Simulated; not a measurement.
Ideal-gas functions of AlClH$_{4}$OSi, SMILES `O[SiH2][AlH][Cl]` at 500 K and 1 bar, from a frequency run at PBE0-D4/def2-TZVP.

Molar mass 110.55 g/mol, point group C1 (symmetry number 1), electronic degeneracy 1, moments of inertia 88.498, 290.767, 373.309 u Å². Harmonic wavenumbers (cm⁻¹, unscaled): 19, 64, 198, 226, 328, 370, 492, 510, 623, 736, 783, 866, 938, 953, 1942, 2181, 2197, 3903.

Use S(trans) = R[1.5 ln M + 2.5 ln T − 1.1517]; rotational temperatures θ = 24.2544 K / I; S(rot) = R[ln(√π/σ · √(T³/θAθBθC)) + 1.5]; for each mode x = 1.438777 ν̃/T, S = R[x/(eˣ − 1) − ln(1 − e⁻ˣ)] and H = RT x/(eˣ − 1); 1 cm⁻¹ = 0.0119627 kJ/mol; R = 8.31446 J/(mol·K).

Problem. By hand: the entropy, in J/(mol·K).

Solution. Translation 178.3. Rotation: θ = 0.2741, 0.0834, 0.065 K, giving 121.8. Vibration, mode by mode: 32.48, 22.39, 13.10, 12.04, 9.10, 8.18, 6.09, 5.83, 4.49, 3.47, 3.12, 2.59, 2.20, 2.12, 0.21, 0.11, 0.11, 0.00, in all 127.6. Electronic 0.0. Sum 427.7 J/(mol·K).

Problem. By hand: H − E and G − E in kJ/mol, counted from the electronic energy.

Solution. Zero-point energy ½ × 17329 × 0.0119627 = 103.7; thermal vibration 28.9; translation, rotation and pV give 4 RT = 16.6. H − E = 149.2 kJ/mol, and G − E = 149.2 − 500 × 427.7/1000 = -64.7 kJ/mol.

Vibration gives 30 % of the entropy, 54.9 J/(mol·K) of it from the modes under 150 cm⁻¹: soft modes count most, and the harmonic formula is weakest for them. The sum counts one conformer and one mirror image; others add a mixing term.

Wall times of runs on this molecule (8 atoms): PBE0-D4/def2-TZVP relaxation, 84 s; PBE0-D4/def2-TZVP vibrational analysis, 2.4 min. They ran on 2 threads of Arm Neoverse V1. The hosts were shared, so the times are rough. The program was a development build.
